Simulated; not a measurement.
Correlation energies of C$_{4}$H$_{9}$F$_{3}$O$_{2}$Sn, SMILES `C[O][SnH]([CH3])[O]CC(F)(F)F` by basis set

Z-matrix (Å, degrees):
```
C
O 1 1.406
H 1 1.095 2 108.7
H 1 1.097 2 111.4 3 119.1
H 1 1.098 2 113.2 3 -119.7
Sn 2 1.958 1 122.8 3 147.8
O 6 1.984 2 104.6 1 95.8
C 6 2.112 2 107.8 1 -154.9
H 6 1.706 2 108.6 1 -21.5
C 7 1.384 6 122.6 2 -28.4
H 8 1.090 6 108.1 2 -30.6
H 8 1.090 6 109.1 2 -149.6
H 8 1.089 6 110.9 2 89.5
C 10 1.515 7 112.2 6 -81.3
H 10 1.096 7 109.6 6 160.4
H 10 1.099 7 113.6 6 39.7
F 14 1.333 10 112.7 7 -59.9
F 14 1.339 10 110.8 7 179.3
F 14 1.348 10 111.1 7 60.1
```

Charge 0, multiplicity 1. Correlated methods include outer-core shells of Sn, which these sets cover unevenly. Sn: def2 effective core potential. The structure was optimised at the PBE0-D4/def2-TZVP level. It is one conformer, not always the lowest. Frozen core, restricted reference.

```
     basis     HF (Eh)  MP2 corr.  CCSD corr.       (T)  CCSD(T) total
  def2-SVP           ?          ?    -1.65401  -0.04057              ?
def2-TZVPP  -818.38991   -2.22314           ?  -0.07936              ?
def2-QZVPP  -818.41981          ?           –         –              –
```

Question: Fill in the withheld values. (An estimate is asked.)

Answer: the program gave: def2-SVP HF (Eh): -817.63804; def2-SVP MP2 corr.: -1.58561; def2-SVP CCSD(T) total: -819.33262; def2-TZVPP CCSD corr.: -2.25802; def2-TZVPP CCSD(T) total: -820.72729; def2-QZVPP MP2 corr.: -2.59176.

Wall-clock times of runs on this molecule (19 atoms): PBE0-D4/def2-TZVPP single point, 2.8 s; CCSD(T)/def2-SVP single point, 4.9 s; PBE0-D4/def2-SVP single point, 6 s; PBE0-D4/def2-QZVPP single point, 7.5 s; CCSD(T)/def2-TZVPP single point, 38 s; PBE0-D4/def2-TZVP relaxation, 80 s. They ran on one NVIDIA H100 GPU, with 6 threads (processor not recorded). Some GPUs were shared, so the times are rough. The program was a development build.
